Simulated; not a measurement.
Values are calculated unless marked as measured or tabulated.
Am4+, configuration [Rn] 5f4.75 7p0.25 (fractional occupations, a model configuration).

Code: a radial shooting solver on a logarithmic mesh with Libxc functionals. Model: Dirac Kohn-Sham, AM05, spin-unpolarised, spherical densities, point nucleus; open shells are shared between the two j in proportion to 2j + 1.

Energy parts (eV):
| part | energy |
|---|---|
| total | -830043.49 |
| kinetic | 1038065.47 |
| electron-nucleus | -2158687.82 |
| Hartree | 303978.47 |
| exchange-correlation | -13399.61 |

Orbitals (lengths in bohr, moments of r in powers of bohr; r(90%) holds 90 % of the orbital's charge):
orbital       occ.  eigenvalue (eV)  r(90%)      <r>
1s1/2            2        -125297.8  0.0242  0.01299
2s1/2            2        -23727.12  0.0853  0.05374
2p1/2            2        -22898.92  0.0737  0.04334
2p3/2            4        -18405.30  0.0878  0.05399
3s1/2            2        -6085.219   0.207   0.1402
3p1/2            2        -5709.996   0.199   0.1314
3p3/2            4        -4665.818   0.226   0.1506
3d3/2            4        -4081.338   0.202   0.1296
3d5/2            6        -3873.447   0.209   0.1351
4s1/2            2        -1612.912   0.435   0.3037
4p1/2            2        -1442.661   0.437   0.3015
4p3/2            4        -1165.712   0.489   0.3390
4d3/2            4        -897.5914   0.495   0.3343
4d5/2            6        -847.2382   0.510   0.3453
4f5/2            6        -494.0330   0.512   0.3313
4f7/2            8        -480.5413   0.519   0.3367
5s1/2            2        -398.8991   0.883   0.6256
5p1/2            2        -331.0948   0.922   0.6482
5p3/2            4        -262.3998    1.03   0.7274
5d3/2            4        -163.4139    1.17   0.8042
5d5/2            6        -153.1065    1.21   0.8314
6s1/2            2         -93.7310    1.90    1.346
6p1/2            2         -72.9528    2.10    1.477
6p3/2            4         -60.4150    2.39    1.677
5f5/2      2.03571         -47.1195    1.81    1.163
5f7/2      2.71429         -45.7095    1.86    1.188
7p1/2    0.0833333         -26.6873    4.59    3.267
7p3/2     0.166667         -23.9999    5.05    3.611

The highest occupied level is 7p3/2 at -24.000 eV. Summed over all electrons, <r^2> = 49.05 bohr^2, which gives a Langevin (diamagnetic) susceptibility term of -38.8 x 10^-6 cm^3/mol. The density falls to 0.001 e/bohr^3 at r = 3.57 bohr.

The run behind this needed 0.31 s (wall time) on one thread (processor not recorded).
